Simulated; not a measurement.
Species: Rn78+. Configuration: [He] 2s2 2p4 (the NIST ground configuration). Method: scalar-relativistic Kohn-Sham, LB94 model potential, spin-polarised, spherical densities, finite nucleus; open shells are filled with parallel spins first (spin-orbit coupling, left out, can overturn this in heavy ions); Fermi nuclear charge, rms radius 5.6915 fm; computed with a radial shooting solver on a logarithmic mesh with Libxc functionals.

Unscreened Slater integrals over Kohn-Sham orbitals (hartree). They are taken over the spin-up orbitals.

F0(2p,2p): 16.178
F2(2p,2p): 7.6373
F0(2p,2s): 15.222
G1(2p,2s): 8.7783
F0(2p,1s): 22.087
G1(2p,1s): 4.2652
F0(2s,2s): 14.641
F0(2s,1s): 20.878
G0(2s,1s): 2.2376
F0(1s,1s): 63.767

Derived for the open shells (J is the average intra-shell exchange parameter used in DFT+U). 2p: J = F2/5 = 1.527 hartree.

Time and hardware: the run behind this took 0.12 s (wall time) on one thread (processor not recorded).
